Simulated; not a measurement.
A set of 12 reactions (ligand exchange), with CCSD(T)/CBS values in kJ/mol:

```csv
reaction,ΔE
`N[SiH2]P` + `[SH][GeH3]` → `N[SiH2][S][GeH3]` + PH₃,-58.4
`[OH][GeH]([OH])[GeH3]` + H–F → `[OH][GeH]([F])[GeH3]` + H₂O,-35.3
`C=N[SiH2]O[SiH3]` + H₂S → `C=N[SiH2]S` + `O[SiH3]`,61.5
`C[SiH](C)[SiH2]Cl` + `O[SiH3]` → `C[SiH](C)O[SiH3]` + `[SiH3]Cl`,-119.2
`CCBN[SiH3]` + H₂Se → `[SiH3]NB[SeH]` + `CC`,-71.7
`BCC[SiH2]C` + `N=C(O)[SiH3]` → `B/N=C(/O)[SiH3]` + `CC[SiH2]C`,-110.4
`O[SiH2]OC(O)F` + `N=C=O` → `O=C=N[SiH2]O` + `OC(O)F`,9.3
`C[O][Ge][SH]` + H–F → `[F][Ge][SH]` + CH₃OH,-25.1
`C=C1C[SiH]1[SiH3]` + `[OH][GeH]([F])[F]` → `[F][GeH]([F])[O][SiH3]` + `C=C1C[SiH2]1`,-86.6
`[SiH3][O][Ge][Cl]` + `C[SiH](N)[AlH2]` → `C[SiH]([AlH2])N[SiH3]` + `[OH][Ge][Cl]`,21.7
`BC(C)(C)F` + H₂Te → `B[TeH]` + `CC(C)F`,-93.9
`OC1([SiH3])CC1` + `[OH][Ga]([F])[F]` → `[F][Ga]([F])[O][SiH3]` + `OC1CC1`,-103.0
```

Calculated with an electronic-structure code (gas phase, PBE0-D4/def2-TZVP geometries, no zero-point term in ΔE). CCSD(T)/CBS adds triple-zeta CCSD(T) − MP2 to the extrapolated MP2 energy (def2 sets, frozen cores). This one scheme is used for every species. Functionals use def2-TZVPP. B3LYP here is the variant with VWN-RPA as its local correlation; programs differ in this. Elements past krypton have def2 core potentials. For Ga, Ge, Se, Te outer-core shells are correlated without core-valence functions, which leaves a few kJ/mol of doubt a bond. Scalar relativity is left out up to krypton. Each species was taken in one conformer, which may not be the lowest. Close contacts that the SMILES don't draw, and that count in the energies: H···Al 2.00 Å in `C[SiH]([AlH2])N[SiH3]`.

(1) Give the mean, mean absolute and largest difference (level minus CCSD(T)/CBS, kJ/mol) for: PBE0-D4, B3LYP-D4, ωB97M-V, r2SCAN, PBE0, SCS-MP2/def2-TZVPP, CCSD/def2-TZVPP, CCSD(T)/def2-TZVPP, HF/def2-QZVPP, MP2/def2-QZVPP, SCS-MP2/def2-QZVPP, HF/CBS(def2), MP2/CBS(def2), CCSD/CBS(def2). (Estimate.)

The largest T1 diagnostic in the set is 0.018, for `N=C=O` (customary mark 0.02).

CCSD(T)/CBS is a level of theory with its own doubt, and the functionals carry their triple-zeta basis error, so these figures describe this set and don't rank the functionals.

## Answers

(1) The calculation gave: 
```
             level  mean  mean absolute  largest
           PBE0-D4   0.9            7.5     19.6
          B3LYP-D4  -0.6            3.9    -14.5
           ωB97M-V  -0.5            3.8     10.2
            r2SCAN  -1.7            5.2    -11.8
              PBE0  -0.3            8.1     18.4
SCS-MP2/def2-TZVPP  -2.4            4.3    -10.7
   CCSD/def2-TZVPP  -0.4            3.5     -7.3
CCSD(T)/def2-TZVPP   0.2            1.0      2.3
     HF/def2-QZVPP  -6.5           18.1    -35.5
    MP2/def2-QZVPP  -2.2            3.3     -5.5
SCS-MP2/def2-QZVPP  -2.7            4.4    -11.7
      HF/CBS(def2)  -6.6           18.3    -35.8
     MP2/CBS(def2)  -2.1            3.4     -5.4
    CCSD/CBS(def2)  -0.6            3.1     -5.1
```

Wall times of runs on species here (2 to 16 atoms): PBE0-D4/def2-TZVPP single point (46 runs), 0.15 to 11 s each on 2 to 4 threads, plus one NVIDIA H100 GPU for 3 of the runs; B97M-V/def2-TZVPP single point (36 runs), 0.45 to 20 s each on 2 to 4 threads; wB97M-V/def2-TZVPP single point (46 runs), 0.55 to 66 s each on 2 to 4 threads, plus one NVIDIA H100 GPU for 3 of the runs; MP2/def2-QZVPP single point (33 runs), 3.2 to 86 s each on 2 to 4 threads, plus one NVIDIA H100 GPU for 4 of the runs; PBE0-D4/def2-TZVP relaxation (46 runs), 0.6 s to 3.9 min each on 2 to 4 threads, plus one NVIDIA H100 GPU for 4 of the runs; PBE0-D4/def2-TZVP vibrational analysis (35 runs), 0.8 s to 6.4 min each on 2 to 4 threads. They ran on various AMD EPYC, Arm Neoverse and Intel Xeon processors (where recorded). Some hosts and some GPUs were shared, and the program was a development build.
